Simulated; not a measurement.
The nuclear charge of neutral radium is varied continuously with 88 electrons held in [Rn] 7s2. All-electron calculation, scalar-relativistic Kohn-Sham, LDA (Slater exchange, Perdew-Wang correlation), spin-unpolarised, spherical densities, point nucleus. Program: a radial shooting solver on a logarithmic mesh with Libxc functionals. By the Hellmann-Feynman theorem dE/dZ = E(electron-nucleus)/Z, the electronic potential at the nucleus. The scalar-relativistic energy here is not variational (the density holds large components alone), so the two differ by a part that grows with Z.

Z,E (hartree),E(electron-nucleus)/Z (hartree),HOMO,e(HOMO) (eV),<r> HOMO (bohr)
87.8,-24817.3576,-711.135,7s,-2.407,4.916
87.9,-24889.3754,-712.460,7s,-2.904,4.791
88,-24961.5298,-713.787,7s,-3.421,4.678
88.1,-25033.8210,-715.115,7s,-3.956,4.574
88.2,-25106.2491,-716.444,7s,-4.508,4.478
88.3,-25178.8142,-717.774,7s,-5.077,4.390
88.4,-25251.5164,-719.105,7s,-5.661,4.307
88.5,-25324.3560,-720.438,7s,-6.261,4.229
88.6,-25397.3330,-721.772,7s,-6.875,4.157
88.7,-25470.4476,-723.107,7s,-7.504,4.088
88.8,-25543.7000,-724.444,7s,-8.147,4.024
88.9,-25617.0903,-725.782,7s,-8.803,3.962
89,-25690.6186,-727.121,7s,-9.473,3.904

The central difference of E at Z = 88 is -722.228 hartree, to compare with the third column; the second derivative is -13.7 hartree.

Run times: 13 timed runs behind this needed 0.19 to 0.2 s of wall time each (median 0.19 s), on one thread (processor not recorded).
